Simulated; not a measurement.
Total energies of Al(NMe3)2H3 (C₆H₂₁AlN₂) from the program at PBE0-D4/def2-TZVP, gas phase (1 Eh = 27.2114 eV = 2625.5 kJ/mol). The reference geometry is relaxed at PBE-D4/def2-SVP.

```xyz
30

Al    0.0002   -0.0002   -0.0006
N    -1.8124   -0.4984   -1.1894
C    -2.4782    0.7606   -1.5539
C    -1.3829   -1.2302   -2.3900
C    -2.6898   -1.3315   -0.3544
H    -3.4022    0.5781   -2.1517
H    -1.7795    1.3853   -2.1432
H    -2.7433    1.3133   -0.6319
H    -0.6843   -0.5982   -2.9716
H    -0.8461   -2.1489   -2.0842
H    -2.2505   -1.5078   -3.0338
H    -2.1450   -2.2472   -0.0535
H    -2.9594   -0.7722    0.5621
H    -3.6209   -1.6192   -0.8973
N     1.8123    0.4982    1.1890
C     1.8688    1.9592    1.3427
C     1.6939   -0.1612    2.4976
C     2.9878    0.0030    0.4581
H     2.7621    2.2751    1.9315
H     0.9516    2.3078    1.8553
H     1.9064    2.4303    0.3415
H     0.7742    0.1924    3.0025
H     1.6087   -1.2548    2.3488
H     2.5755    0.0543    3.1463
H     2.8934   -1.0905    0.3132
H     3.0261    0.4826   -0.5390
H     3.9339    0.2208    1.0076
H    -0.9398    0.7178    1.1305
H     0.5827    0.8743   -1.2553
H     0.3567   -1.5928    0.1229
```

| state | geometry | energy (Eh) |
| --- | --- | --- |
| charge 0 singlet | reference | -592.81001 |
| charge 1 doublet | reference | -592.50021 |
| free Al atom (doublet) | – | -242.24894 |
| free N atom (quartet) | – | -54.54382 |
| free C atom (triplet) | – | -37.80537 |
| free H atom (doublet) | – | -0.50104 |

(1) Work out the vertical ionisation energy to the doublet.

(2) What is the binding energy per atom against free atoms?

(1) E(charge 1 doublet) − E(charge 0 singlet) = -592.50021 − (-592.81001) = 0.30980 Eh = 8.43 eV. For comparison, −ε of the highest occupied level is 6.85 eV at this level, 1.58 eV less.

(2) Atoms: 1 × (-242.24894) + 2 × (-54.54382) + 6 × (-37.80537) + 21 × (-0.50104) = -588.69064 Eh. Binding: -588.69064 − (-592.81001) = 4.11937 Eh = 112.09 eV, or 3.74 eV for each of 30 atoms (no zero-point energy, no counterpoise term).

Run times: of two timed runs behind this (PBE0-D4/def2-TZVP single point; inputs of 30 atoms), the shorter needed 23 s of wall time and the longer 64 s, on 4 threads of Arm Neoverse V2. Launch command: `dft run in.yaml --threads 4 --pin off --events-out ev --progress --plain --max-ram 6963MiB`. The hosts were shared with other jobs. The program was a development build.
